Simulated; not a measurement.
Program: an electronic-structure code. Geometries: PBE0-D4/def2-TZVP. ΔE: electronic, gas phase. CCSD(T)/CBS adds triple-zeta CCSD(T) − MP2 to the extrapolated MP2 energy (def2 sets, frozen cores). DFT in def2-TZVPP. B3LYP here is the variant with VWN-RPA as its local correlation; programs differ in this. One conformer a species, not always the lowest.

Reaction (ligand exchange at a B–N bond): `BN(C)CN` + `O[SiH2]S[SiH3]` → `BO[SiH2]S[SiH3]` + `CNCN`

| level | ΔE (kcal/mol) | difference from CCSD(T)/CBS |
| --- | --- | --- |
| PBE-D4 | 7.1 | 1.7 |
| r2SCAN-D4 | 6.1 | 0.7 |
| B3LYP-D4 | 4.6 | -0.8 |
| ωB97X-V | 4.7 | -0.7 |
| B2PLYP | 5.1 | -0.3 |
| PBE | 7.1 | 1.7 |
| r2SCAN | 6.1 | 0.7 |
| PBE0 | 6.2 | 0.8 |
| B3LYP | 4.8 | -0.6 |
| SCS-MP2/def2-TZVPP | 5.0 | -0.4 |
| CCSD/def2-TZVPP | 4.8 | -0.6 |
| HF/def2-QZVPP | -0.1 | -5.5 |
| MP2/def2-QZVPP | 5.9 | 0.5 |
| SCS-MP2/def2-QZVPP | 4.8 | -0.6 |
| MP2/CBS(def2) | 6.0 | 0.6 |
| CCSD/CBS(def2) | 4.6 | -0.8 |
| CCSD(T)/CBS | 5.4 | 0 |

Largest T1 diagnostic among the species: 0.013.

From PBE to PBE0 (25 % exact exchange), in def2-TZVPP and without D4, ΔE moves by −0.9 kcal/mol. In def2-TZVPP, CCSD(T) changes the Hartree–Fock value by +5.4 kcal/mol (the triples alone add +0.8 kcal/mol) and MP2 changes it by +6.0 kcal/mol.

CCSD(T)/CBS has its own doubt, a few kJ/mol and more with outer-core shells, so smaller differences from it don't rank the levels.

Wall times of runs on species here (10 to 14 atoms): PBE-D4/def2-TZVPP single point (4 runs), 1.2 to 4.4 s each; r2SCAN-D4/def2-TZVPP single point (4 runs), 1.8 to 9 s each; MP2/def2-QZVPP single point (4 runs), 11 to 39 s each; CCSD(T)/def2-TZVPP single point (4 runs), 77 s to 8.4 min each. They ran on 2 to 4 threads of AMD EPYC 9R45 or Arm Neoverse V1 (where recorded). Some hosts were shared, and the program was a development build.
